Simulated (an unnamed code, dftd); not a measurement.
Species: C₂H₆O₂, charge 0, singlet. C2H6O2 (SMILES OCCO).
B3LYP-D3(BJ)/def2-TZVP minimum from the unnamed code:
```
C
H 1 1.0953
H 1 1.0969 2 108.93
O 1 1.4298 2 110.67 3 122.26
H 4 0.9616 1 109.39 2 -46.71
C 1 1.5126 2 109.53 3 -120.32
H 6 1.0911 1 109.77 2 60.26
H 6 1.0977 7 108.19 1 -118.97
O 6 1.4174 7 107.02 8 -119.62
H 9 0.9653 6 106.58 7 -171.43
```
Charge 0, spin multiplicity 1.

Property: atomisation energy (electronic, to ground-state atoms), in kcal/mol. UHF or UKS for unpaired electrons; spin-orbit terms are left out. Cores are frozen in correlated methods. Rows without X2C or -DK are non-relativistic. CBS(X,Y): correlation extrapolated as X^-3, Hartree-Fock from the larger set. A bracket is a step between two methods taken in the basis named. The functionals are non-relativistic, so their misses hold any scalar relativity. Double hybrids freeze cores in their MP2 part. 'core' is core correlation in cc-pwCVTZ, 'X2C' scalar relativity in cc-pVTZ-DK, both at CCSD(T). Where a partner has so few electrons that a lower coupled-cluster level is exact, that level stands in.

| level | program | atomisation energy (kcal/mol) | difference against the last row |
|---|---|---|---|
| B3LYP/def2-TZVPD | unnamed code | 900.2 | -11.3 |
| PBE0-D4/def2-TZVPD | unnamed code + dftd4 | 907.0 | -4.5 |
| r2SCANh-D4/def2-TZVPD | unnamed code + dftd4 | 900.1 | -11.4 |
| CAM-B3LYP-D3(BJ)/def2-TZVPD | unnamed code + dftd3 | 910.9 | -0.6 |
| B2GP-PLYP-D3(BJ)/def2-TZVPD | unnamed code + dftd3 | 893.7 | -17.8 |
| CCSD(T)/cc-pVTZ | unnamed code | 885.1 | -26.4 |
| CCSD(T)/CBS(cc-pVTZ,cc-pVQZ) | unnamed code | 908.7 | -2.8 |
| CCSDT(Q)/cc-pVDZ | unnamed code | 836.3 | -75.2 |
| CCSD(T)/CBS(cc-pVTZ,cc-pVQZ) + [CCSDT(Q) - CCSD(T)]/cc-pVDZ + core + X2C | unnamed code | 911.5 | 0.0 |
